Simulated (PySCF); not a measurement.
## Spinor energies of Es⁶⁴⁺ (einsteinium, charge +64)

Start: [Ar] 3d10 4s2 4p5; 4p1/2 filled at m_j = -1/2, +1/2; 4p3/2 filled at m_j = -1/2, +1/2, +3/2. Calculated with PySCF 2.14 in an uncontracted even-tempered set (15 s from 12 bohr⁻², ratio 2.8; 14 p from 16 bohr⁻², ratio 2.8; 8 d from 28 bohr⁻², ratio 2.8; 4 f from 67 bohr⁻², ratio 3): generalised Hartree-Fock with the X2C-1e Hamiltonian and a Gaussian nucleus; one run each with spin-orbit coupling (SO) switched off, then screened by Boettger's factors.

```
spinor shell  electrons  ε, spin-free (eV)  ε, screened SO (eV)  weight of nominal j (screened SO)  rms radius, screened SO (bohr)
       1s1/2          2          -143340.5            -143207.1                              1.000                          0.0136
       2s1/2          2           -30970.1             -30925.0                              1.000                          0.0551
       2p1/2          2           -25859.2             -30021.1                              1.000                          0.0458
       2p3/2          4           -25859.2             -24462.6                              1.000                          0.0563
       3s1/2          2           -10850.5             -10833.6                              1.000                           0.140
       3p1/2          2            -9421.4             -10436.6                              1.000                           0.132
       3d3/2          4            -8322.3              -8475.9                              1.000                           0.130
       3d5/2          6            -8322.3              -8206.9                              1.000                           0.135
       4s1/2          2            -5158.4              -5152.8                              1.000                           0.292
       4p1/2          2            -4651.9              -4987.1                              1.000                           0.282
       4p3/2          3            -4651.9              -4531.6                              1.000                           0.304
```

Task: Where does 3p3/2 lie, and what is the 3p spin-orbit splitting (screened SO)?

Result: At -9064.5 eV, 1372.1 eV above 3p1/2.

| quantity | spin-free | screened SO |
| --- | --- | --- |
| E (hartree) | -30260.95593 | -30408.75229 |
| M_J | 3/2 | 3/2 |
| ⟨J²⟩ | 3.750 | 3.750 |
| ⟨L²⟩ | 2.000 | 2.258 |
| ⟨S²⟩ | 0.750 | 1.008 |

Each row is a mean over spinors that exchange with the open shell spreads, by up to 18.598 eV (4s1/2).

Breit and QED terms are absent; they matter most for the inner s and p1/2 levels.

Densities and radii are taken from the X2C orbitals without a picture-change correction, which distorts them close to the nucleus.

Without spin-orbit coupling the j labels of p, d and f shells carry no meaning; the spin-free column gives the mean over the occupied spinors of each nl shell.

Two timed runs behind this took 11 s of wall time each, on one thread of AMD EPYC 7R43. The hosts were shared with other jobs. Work shared with other runs, such as the integrals, isn't counted.
